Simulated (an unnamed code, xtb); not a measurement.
One start, two levels: [TiF(OH)2]+, start shape: T-shaped, trans O/O.

```xyz
6

Ti     0.0187    -0.2604     0.2390
O      0.7021     1.1882     1.7637
H      0.8751     0.8101     2.6401
O     -0.6647    -1.7089    -1.2858
H     -0.8378    -1.3308    -2.1621
F     -0.0934     1.3018    -1.1949
```
Charge +1, spin multiplicity 1.

With GFN2-xTB in xtb the first stationary point (minimum) lies 101.2 kcal/mol below the start; the intended bonds are there, in a shape that is pyramidal, angles summing to 354°; point group Cs.

### Question
What does PBE0/def2-TZVP, restricted as run in the unnamed code give from the same start?

### Answer
The same connectivity: the first stationary point (first-order saddle, 96i cm⁻¹; Cs, trigonal planar, probably held by the symmetry of the start) lies 158.6 kcal/mol below the start; after following the imaginary mode down by a further 1.08 kcal/mol, the intended bonds are there, in a shape that is pyramidal, angles summing to 342°; point group Cs.
Distances (Å): Ti1–O2 1.709, Ti1–O4 1.708, Ti1–F6 1.715, O2–H3 0.966, O4–H5 0.966; angles (°): O2–Ti1–O4 115.3, O2–Ti1–F6 113.1, O4–Ti1–F6 113.4, Ti1–O2–H3 164.0, Ti1–O4–H5 166.6. GFN2-xTB: The run left the plane of its flat start without a push: numerical noise or an electronic solution of lower symmetry broke it. Bonds are judged by distance (1.2 times the sum of covalent radii, 1.32 for bridging hydrogen, 1.5 where pieces are held stiffly; atoms across a flat four-ring of two O, N, S or halogen bridges, and doubly bridged s-block atoms, are not joined).
